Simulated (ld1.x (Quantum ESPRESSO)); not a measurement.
# Cf (Z = 98), RRKJ: configuration errors across variants

Cf, norm-conserving RRKJ (Kleinman–Bylander form), made with ld1.x (Quantum ESPRESSO) 7.5 (PBEsol, scalar-relativistic). Core [Xe] 4f14, reference 5d10 5f10 6s2 6p6 6d0 7s2 7p0. Waves: 6s (bound): rc 1.85 bohr; 6p (bound): rc 2.15 bohr; 5d (bound): rc 1.20 bohr; 5f (bound): rc 0.85 bohr. Local part: all-electron potential smoothed inside 0.70 bohr (lloc = -1). Core correction: none.

Occupied shells without a wave of their own: 7s. They enter only through the test configuration that unscreens the potential.

All-electron excitation energies from the reference (eV): (1) 5d10 5f10 6s2 6p6 6d0 7s1 7p0 6.615; (2) 5d10 5f10 6s2 6p6 6d0 7s0 7p0 18.857; (3) 5d10 5f10 6s2 6p6 6d1 7s0 7p0 9.556; (4) 5d10 5f11 6s2 6p6 6d0 7s0 7p0 6.880.

Tests that are not counted but printed errors over 1 eV. “base”: 5d10 5f9 6s2 6p6 6d0 7s2 7p0 (solver errors, printed error -8845 eV); 5d10 5f9 6s2 6p6 6d0 7s0 7p0 (pseudo-atom not self-consistent, printed error -5743 eV); 1 more. “wave 6s (bound): rc 1.85 bohr becomes 6s (bound): rc 1.86 bohr”: 5d10 5f9 6s2 6p6 6d0 7s2 7p0 (solver errors, printed error -8845 eV); 5d10 5f9 6s2 6p6 6d0 7s0 7p0 (pseudo-atom not self-consistent, printed error -5743 eV); 1 more. “wave 6s (bound): rc 1.85 bohr becomes 6s (bound): rc 2.28 bohr”: 5d10 5f9 6s2 6p6 6d0 7s0 7p0 (solver errors, printed error -10178 eV); 5d10 5f9 6s2 6p6 6d0 7s2 7p0 (solver errors, printed error -9849 eV); 1 more. “wave 6s (bound): rc 1.85 bohr becomes 6s (bound): rc 2.58 bohr”: 5d10 5f9 6s2 6p6 6d0 7s2 7p0 (solver errors, printed error -10359 eV); 5d10 5f9 6s2 6p6 6d0 7s0 7p0 (solver errors, printed error -9282 eV); 1 more. “wave 6s (bound): rc 1.85 bohr becomes 6s (bound): rc 2.74 bohr”: 5d10 5f9 6s2 6p6 6d0 7s0 7p0 (solver errors, printed error -10354 eV); 5d10 5f9 6s2 6p6 6d0 7s2 7p0 (solver errors, printed error -10217 eV); 1 more.

3 further variants failed, have other tests or too few solved ones, and are left out.

A true bound ghost makes a file unfit for plane-wave use even where its test errors are small: the radial tests pick states by their node count and pass the ghost by. Where a test does run into it, the solver fails or the error is huge.

The file “wave 6s (bound): rc 1.85 bohr becomes 6s (bound): rc 2.58 bohr” misses its own reference levels by 0.5 eV. The file “wave 6s (bound): rc 1.85 bohr becomes 6s (bound): rc 2.74 bohr” misses its own reference levels by 0.6 eV.

Errors AE − PS in meV (a dash: test not solved or not reliable):

```tsv
change	(1)	(2)	(3)	(4)	bound ghosts
base	-63	-168	+32	-99	s, p
wave 6s (bound): rc 1.85 bohr becomes 6s (bound): rc 1.86 bohr	-63	-168	+32	-99	s, p
wave 6s (bound): rc 1.85 bohr becomes 6s (bound): rc 2.28 bohr	-333	-873	-470	-475	s, p
wave 6s (bound): rc 1.85 bohr becomes 6s (bound): rc 2.58 bohr	-645	-1682	-1055	-936	s, p
wave 6s (bound): rc 1.85 bohr becomes 6s (bound): rc 2.74 bohr	-803	-2090	-1353	-1178	s, p
```

**Question.** Give the same row for: wave 6s (bound): rc 1.85 bohr becomes 6s (bound): rc 2.10 bohr.

**Answer.** -191, -503, -206, -275; bound ghosts: s, p. Not counted: 5d10 5f9 6s2 6p6 6d0 7s2 7p0 (solver errors, printed error -10221 eV); 5d10 5f9 6s2 6p6 6d0 7s0 7p0 (solver errors, printed error -8468 eV); 1 more.

Cost: 6 timed runs behind this took 7.4 to 15 s of wall time each (median 8.1 s), on one thread (processor not recorded).
